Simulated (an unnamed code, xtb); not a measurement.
One start relaxed at several levels (xtb for GFN2-xTB, else the unnamed code in def2-TZVP; the unnamed code runs restricted): CH6Cl2Si2 (intended: SMILES [SiH3][C@H](Cl)[SiH2]Cl), torsions set: Cl3-C2-Si4-Cl5 = 180 deg, H6-Si1-C2-Cl3 = -120 deg.

```xyz
11

Si    -0.7789    -1.0945     0.7666
C     -0.0462    -0.3058    -0.7588
Cl     1.1364    -1.4163    -1.4876
Si     0.7994     1.2928    -0.2910
Cl    -0.5911     2.6023     0.5675
H     -2.2339    -1.2268     0.6001
H     -0.4930    -0.2563     1.9406
H     -0.1867    -2.4264     0.9600
H     -0.8548    -0.0955    -1.4885
H      1.8663     1.0149     0.6822
H      1.3823     1.9116    -1.4910
```
Charge 0, spin multiplicity 1.

Bonds are judged by distance (1.2 times the sum of covalent radii, 1.32 for bridging hydrogen, 1.5 where pieces are held stiffly; atoms across a flat four-ring of two O, N, S or halogen bridges, and doubly bridged s-block atoms, are not joined).

```csv
level,first stationary point,lowering from it (kcal/mol),final structure,point group,Cl–Si bonds (Å),C–Cl bonds (Å),C–Si bonds (Å),lowest mode (cm⁻¹),"rough cost (core-s, shared machine)"
GFN2-xTB,minimum,0.0,same bonds,C1,2.013,1.803,1.906 to 1.916,46,-
PBE,minimum,0.0,same bonds,C1,2.076,1.824,1.887 to 1.899,56,600
PBE0,minimum,0.0,same bonds,C1,2.060,1.803,1.875 to 1.889,56,1000
```
